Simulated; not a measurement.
Two isomers of C3H7BSi: A = `BC([SiH3])C#C`, B = `B[SiH]1CC1=C`.

Isolated molecules relaxed with PBE0-D4/def2-TZVP; ΔE leaves out vibrations. CCSD(T)/CBS adds triple-zeta CCSD(T) − MP2 to the extrapolated MP2 energy (def2 sets, frozen cores). DFT in def2-TZVPP. B3LYP here is the variant with VWN-RPA as its local correlation; programs differ in this.

Task: Which is lower in electronic energy at CCSD(T)/CBS, and by how much? (An estimate is asked.)

Result: Computed: A, by 11.9 kcal/mol.

Task: Give E(B) − E(A) in kcal/mol with PBE0-D4, B3LYP, PBE-D4, r2SCAN-D4, B2PLYP, CCSD(T)/def2-TZVPP, MP2/def2-TZVPP. (Estimate.)

Result: Computed: PBE0-D4 5.0, B3LYP 9.5, PBE-D4 2.4, r2SCAN-D4 5.4, B2PLYP 11.9, CCSD(T)/def2-TZVPP 11.9, MP2/def2-TZVPP 14.6. None reverses the order clearly.

Largest T1 diagnostic: 0.016.

From PBE to PBE0 (25 % exact exchange), in def2-TZVPP and without D4, E(B) − E(A) moves by +2.6 kcal/mol. In def2-TZVPP, CCSD(T) changes the Hartree–Fock value by −7.9 kcal/mol (the triples alone add −1.3 kcal/mol) and MP2 changes it by −5.2 kcal/mol.

Wall times of runs on species here (12 atoms): PBE-D4/def2-TZVPP single point (2 runs), 1 to 2.4 s each; CCSD(T)/def2-TZVPP single point (2 runs), 35 s to 1.7 min each. They ran on 4 threads of AMD EPYC 9R45 or Arm Neoverse V2. The hosts were shared, and the program was a development build.
